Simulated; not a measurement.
Problem. The table gives one normalised radial function P(r) = r R(r) of Ra3+ in [Hg] 6p5 (r in bohr). All-electron calculation, scalar-relativistic Kohn-Sham, PBE, spin-polarised, spherical densities, point nucleus; open shells are filled with parallel spins first (spin-orbit coupling, left out, can overturn this in heavy ions). Program: a radial shooting solver on a logarithmic mesh with Libxc functionals.

r          P
0.0008836   0.0000
0.001188    0.0000
0.001597    0.0001
0.002147    0.0001
0.002887    0.0003
0.003882    0.0007
0.005219    0.0015
0.007016    0.0033
0.009433    0.0071
0.01268     0.0150
0.01705     0.0308
0.02293     0.0609
0.03082     0.1139
0.04144     0.1975
0.05572     0.3079
0.07491     0.4106
0.1007      0.4248
0.1354      0.2487
0.182      -0.1365
0.2448     -0.5355
0.3264     -0.5927
0.4389     -0.1176
0.5901      0.6373
0.7933      1.1271
1.067       1.0545
1.434       0.6344
1.928       0.2499
2.592       0.0603
3.485       0.0079
4.686       0.0005
6.3         0.0000

Which n and l does it have? It may be an empty orbital.

Solution. n = 5, l = 2: the number of nodes gives n - l - 1 = 2, the rise at small r (about r^(l+1), flatter next to the nucleus through relativity) gives l, and the extent must fit the shell. The curve is that of 5d down; the table hardly tells the two spins apart. 5d down: eigenvalue -93.491 eV, 2 radial nodes at r = 0.166, 0.461 bohr, <r> = 0.992 bohr, 90 % of the charge inside 1.45 bohr.

The calculation behind this needed 0.32 s on one thread (processor not recorded).
